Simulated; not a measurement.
Reactions of `O[SiH]([SiH3])Cl`.

Program: an electronic-structure code. Geometries: PBE0-D4/def2-TZVP. ΔE: electronic, gas phase. CBS: MP2 limit from def2 TZ/QZ plus the TZ coupled-cluster correction, frozen cores. This one scheme is used for every species, atoms too. Functionals use def2-TZVPP. Open shells (•) are unrestricted, without spin–orbit coupling. Spin–orbit coupling would lower the free atoms: a little for Cl. For Ge outer-core shells are correlated without core-valence functions, so the limit isn't a true one: a few kJ/mol of doubt a bond, and 10 to 20 or more in all where bonds break to atoms. Scalar relativity is left out up to krypton. One conformer a species, not always the lowest.

| reaction | PBE-D4 (eV) | ωB97X-V (eV) |
| --- | --- | --- |
| `O[SiH]([SiH3])Cl` + `C[CH2][Ge][OH]` → `CC[SiH](O)[SiH3]` + `[OH][Ge][Cl]` | -0.54 | -0.51 |
| `O[SiH]([SiH3])Cl` + `[NH2][AlH2]` → `[NH2][AlH][SiH]([SiH3])Cl` + H₂O | 0.69 | 0.93 |
| `O[SiH]([SiH3])Cl` + Cl• → `O[Si]([SiH3])Cl`• + HCl | -0.86 | -0.53 |
| `O[SiH]([SiH3])Cl` + `[OH]`• → `O[Si]([SiH3])Cl`• + H₂O | -1.61 | -1.24 |
| `O[SiH]([SiH3])Cl` + `ClCC(Cl)CCl` → `O[Si]([SiH3])(Cl)Cl` + `ClCCCCl` | -1.73 | -1.75 |
| `O[SiH]([SiH3])Cl` + `C[SiH](O)O[SiH3]` → `C[Si@@H](O)O[Si@H](O)Cl` + `[SiH3][SiH3]` | -0.48 | -0.47 |
| `O[SiH]([SiH3])Cl` → `O[SiH]Cl`• + `[SiH3]`• | 3.24 | 3.50 |
| `O[SiH]([SiH3])Cl` + `BO` → `BO[SiH](O)[SiH3]` + HCl | 0.19 | 0.10 |
| `O[SiH]([SiH3])Cl` + NH₃ → `N[SiH]([SiH3])Cl` + H₂O | 0.35 | 0.40 |
| `O[SiH]([SiH3])Cl` + `O[SiH](O)O` → `O[SiH](O)O[SiH](O)Cl` + SiH₄ | -1.24 | -1.47 |

Task: Give the CCSD(T)/CBS values in the same order. (Best estimate.)

Result: Computed: -0.45, 0.87, -0.55, -1.37, -1.75, -0.46, 3.47, 0.08, 0.37, -1.49 eV.

Largest T1 diagnostic: 0.015, for `O[Si]([SiH3])Cl`•.

Wall-clock times of runs on species here (2 to 15 atoms): PBE-D4/def2-TZVPP single point (25 runs), 0.25 to 12 s each on 2 to 4 threads, plus one NVIDIA H100 GPU for 5 of the runs; PBE0-D4/def2-TZVP vibrational analysis (19 runs), 0.8 s to 3.4 min each on 2 to 4 threads, plus one NVIDIA H100 GPU for one of the runs. They ran on various AMD EPYC, Arm Neoverse and Intel Xeon processors (where recorded). Some hosts and some GPUs were shared, so the times are rough. The program was a development build.
